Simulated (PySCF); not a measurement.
Method: PBE-D3(BJ)/def2-TZVP (PySCF 2.14.0). Gas-phase values, no solvent. One relaxed conformer stands for a flexible species; it need not be the lowest. Excitations are Tamm–Dancoff values on a coarser integration grid. The basis has no diffuse functions, so Rydberg states are missing or too high.

Reference species (SMILES): `N/[SiH]=N/[SiH3]` (neutral, multiplicity 1).

- LUMO = -1.60 eV
- S1 excitation (TDA) = 4.27 eV
- S1–T1 gap (TDA) = 0.39 eV
- T1 excitation (TDA) = 3.89 eV

Changed species: `[Si](/N)(=N\[H])[SiH3]`.

**Question.** Predict the effect on the LUMO, S1 excitation (TDA), S1–T1 gap (TDA) and T1 excitation (TDA).

**Answer.** the LUMO falls by 0.27 eV, to -1.87 eV; the S1 excitation (TDA) decreases by 0.23 eV, to 4.04 eV; the S1–T1 gap (TDA) goes up by 0.44 eV, to 0.83 eV; the T1 excitation (TDA) falls by 0.68 eV, to 3.21 eV.
